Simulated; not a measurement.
Calculation: B3LYP-D3(BJ)/def2-SVP // PBE-D3(BJ)/def2-SVP. All species are isolated molecules in the gas phase. One relaxed conformer stands for a flexible species; it need not be the lowest. B3LYP has the VWN-RPA correlation part, as in Gaussian.  In the def2 sets, heavy atoms carry core potentials.

Reference species: football cage [(HSn)11(methylSn)O14(OH)6]2+, five-coordinate site (charge +2, multiplicity 1).

```yaml
HOMO–LUMO gap: 5.49 eV
LUMO: -7.67 eV
```

Changed species: football cage [(HSn)11(benzylSn)O14(OH)6]2+, five-coordinate site (Y = benzyl; the reference has Y = methyl).

Problem. Predict the effect on the HOMO–LUMO gap and LUMO.

Solution. the HOMO–LUMO gap falls by 1.64 eV, to 3.85 eV; the LUMO rises by 0.07 eV, to -7.60 eV.
